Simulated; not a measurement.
`O[SiH2][GeH3]` + `BNC` → `B[N](C)[GeH3]` + `O[SiH3]`  (cleavage of the Ge–Si bond)

Computed with an electronic-structure code on PBE0-D4/def2-TZVP structures; ΔE is electronic, products minus reactants. CBS: MP2 limit from def2 TZ/QZ plus the TZ coupled-cluster correction, frozen cores. Functionals use def2-TZVPP. For Ge outer-core shells are correlated without core-valence functions, which leaves a few kJ/mol of doubt a bond. Scalar relativity is left out up to krypton. One conformer a species, not always the lowest.

`O[SiH2][GeH3]`:

Z-matrix (Å, degrees):
```
Si
Ge 1 2.375
O 1 1.653 2 106.7
H 1 1.492 2 110.4 3 121.0
H 1 1.492 2 110.4 3 -121.0
H 2 1.539 1 109.5 3 -180.0
H 2 1.537 1 111.1 3 60.5
H 2 1.537 1 111.1 3 -60.5
H 3 0.958 1 117.7 2 179.9
```

`BNC`:

```xyz
9

B    -0.185    0.652    1.235
N     0.463   -0.059    0.241
C    -0.081   -0.459   -1.036
H    -1.321    0.992    1.057
H     0.408    0.906    2.243
H     1.418   -0.347    0.386
H    -1.110   -0.107   -1.109
H     0.488   -0.030   -1.867
H    -0.080   -1.547   -1.150
```

`B[N](C)[GeH3]`:

Cartesian coordinates in Å:
```
B 0.439 1.180 1.080
N 0.139 0.242 0.101
C 0.721 0.283 -1.230
Ge -1.043 -1.162 0.410
H -0.074 1.091 2.160
H 1.210 2.065 0.826
H 1.395 1.137 -1.311
H -0.051 0.379 -2.001
H 1.292 -0.627 -1.444
H -2.187 -1.057 -0.614
H -1.555 -1.049 1.846
H -0.286 -2.483 0.177
```

`O[SiH3]`:

Cartesian coordinates in Å:
```
O 0.762 -0.769 -0.686
Si -0.080 0.312 0.230
H 0.277 -1.495 -1.079
H -1.141 0.993 -0.562
H 0.912 1.305 0.700
H -0.730 -0.345 1.397
```

(1) Is it downhill or uphill in electronic energy at CCSD(T)/CBS, and by how much? (Estimate.)

(2) What do these levels give: B97M-V, CAM-B3LYP-D4, PBE-QIDH, RPA@PBE/def2-TZVPP, HF/def2-SVP, CCSD/def2-SVP, CCSD(T)/def2-SVP, CCSD(T)/def2-TZVPP, HF/def2-QZVPP, MP2/def2-QZVPP, MP2/CBS(def2), CCSD/CBS(def2)? (Estimate.)

(3) What do rigid-rotor, harmonic-oscillator terms from PBE0-D4/def2-TZVP frequencies (298.15 K, 1 bar) make of the CCSD(T)/CBS value? (Estimate.)

Largest T1 diagnostic among the species: 0.013.

## Answers

(1) The calculation gave: Uphill: ΔE = +2.8 kcal/mol.

(2) The program gave: B97M-V 4.5, CAM-B3LYP-D4 3.7, PBE-QIDH 3.8, RPA@PBE/def2-TZVPP 0.5, HF/def2-SVP 2.3, CCSD/def2-SVP 2.1, CCSD(T)/def2-SVP 1.8, CCSD(T)/def2-TZVPP 1.7, HF/def2-QZVPP 1.5, MP2/def2-QZVPP 0.7, MP2/CBS(def2) 1.2, CCSD/CBS(def2) 3.1 kcal/mol.

(3) The calculation gave: ΔZPE = -1.7 kcal/mol, ΔH = +0.9 kcal/mol, ΔS = -11 J/(mol·K), ΔG = +1.7 kcal/mol.

The D4 term adds −1.1 kcal/mol with B3LYP and −0.6 kcal/mol with PBE0; it sums over pairs of atoms, weighted by their polarisabilities, and B3LYP, whose exchange is more repulsive, gets the larger term. From BLYP to BHLYP (50 % exact exchange), in def2-TZVPP and without D4, ΔE moves by −2.1 kcal/mol. At CCSD(T), def2-SVP lies −1.0 kcal/mol from the extrapolated value and def2-TZVPP −1.1 kcal/mol.

B3LYP here is the variant with VWN-RPA as its local correlation; programs differ in this.

Wall-clock times of runs on species here (6 to 12 atoms): PBE0-D4/def2-TZVPP single point (4 runs), 0.85 to 7 s each on 2 to 4 threads; B3LYP-D4/def2-TZVPP single point (4 runs), 1.1 to 11 s each on 2 to 4 threads; CCSD(T)/def2-SVP single point (4 runs), 0.4 to 11 s each on 2 to 4 threads; CCSD(T)/def2-TZVPP single point (4 runs), 3.3 s to 2 min each on 2 to 4 threads, plus one NVIDIA H100 GPU for one of the runs; PBE0-D4/def2-TZVP relaxation (4 runs), 4.7 to 37 s each on 2 to 4 threads, plus one NVIDIA H100 GPU for one of the runs; PBE0-D4/def2-TZVP vibrational analysis (4 runs), 22 s to 3.3 min each on 2 to 4 threads, plus one NVIDIA H100 GPU for one of the runs. They ran on AMD EPYC 7R13 or Arm Neoverse V2 (where recorded). Some hosts and some GPUs were shared, so the times are rough. The program was a development build.
